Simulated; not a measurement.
`C=CC(=[Se])[SeH]` + PH₃ → `P[SeH]` + `C=CC=[Se]` at 600 K and 1 bar (ligand exchange at the Se–C bond).

Gas-phase electronic energies from the program, PBE0-D4/def2-TZVP geometries. CCSD(T)/CBS is the MP2 limit (def2-TZVPP, def2-QZVPP) plus CCSD(T) − MP2 in def2-TZVPP, frozen cores. This one scheme is used for every species. For Se outer-core shells are correlated without core-valence functions, which leaves a few kJ/mol of doubt a bond. Scalar relativity is left out up to krypton. Each species was taken in one conformer, which may not be the lowest.

```
           species  CCSD(T)/CBS energy (Eh)  H − E (kJ/mol)  S (J/(mol·K))
`C=CC(=[Se])[SeH]`              -4917.92433           205.6          440.1
               PH₃               -342.72256            86.3          240.2
          `P[SeH]`              -2743.44381           100.9          326.5
       `C=CC=[Se]`              -2517.21565           197.1          370.7
```

H − E and S are ideal-gas, rigid-rotor, harmonic terms from PBE0-D4/def2-TZVP, for one conformer and one mirror image of each species. 1 Eh = 2625.50 kJ/mol, R = 8.31446 J/(mol·K).

Question: By hand: ΔE, ΔH, ΔS and ΔG.

Answer: ΔE = (-2743.44381) + (-2517.21565) − (-4917.92433) − (-342.72256) = -0.01257 Eh = -33.0 kJ/mol. Δ(H − E) = 100.9 + 197.1 − 205.6 − 86.3 = 6.1, so ΔH = -26.9 kJ/mol. ΔS = 326.5 + 370.7 − 440.1 − 240.2 = 16.9 J/(mol·K). ΔG = -26.9 − 600 × (16.9)/1000 = -37.0 kJ/mol.

Question: By hand: the equilibrium constant, and the temperature at which ΔG would vanish if ΔH and ΔS stayed fixed.

Answer: log₁₀ K = −ΔG/(RT ln 10) = 3.2. ΔH and −TΔS have one sign here, so there is no such temperature.

TΔS isn't small against ΔH here. A doubt of 5 kJ/mol in ΔE shifts log₁₀ K by 0.4 here. Other conformers and mirror images would add mixing entropy, several J/(mol·K) or more a flexible species. Modes under 60 cm⁻¹, often nearly free rotors, make the harmonic entropy too high. These are equilibria of isolated gas molecules and say nothing of rates. Largest T1 diagnostic: 0.018 (customary marks: 0.02 for closed shells, 0.045 for open ones).

Wall times of runs on species here (4 to 9 atoms): PBE0-D4/def2-TZVPP single point (4 runs), 0.65 to 4.6 s each on 2 to 4 threads; CCSD(T)/def2-QZVPP single point, 10 s on 2 threads; PBE0-D4/def2-TZVP relaxation (4 runs), 2.5 to 55 s each on 2 to 4 threads; MP2/def2-QZVPP single point (3 runs), 8.5 to 48 s each on 2 to 4 threads; CCSD(T)/def2-TZVPP single point (4 runs), 1 s to 4.1 min each on 2 to 4 threads; PBE0-D4/def2-TZVP vibrational analysis (4 runs), 8.5 s to 3.8 min each on 2 to 4 threads. They ran on Intel Xeon 6975P-C or Intel Xeon Platinum 8259CL (where recorded). Some hosts were shared with other jobs. The program was a development build.
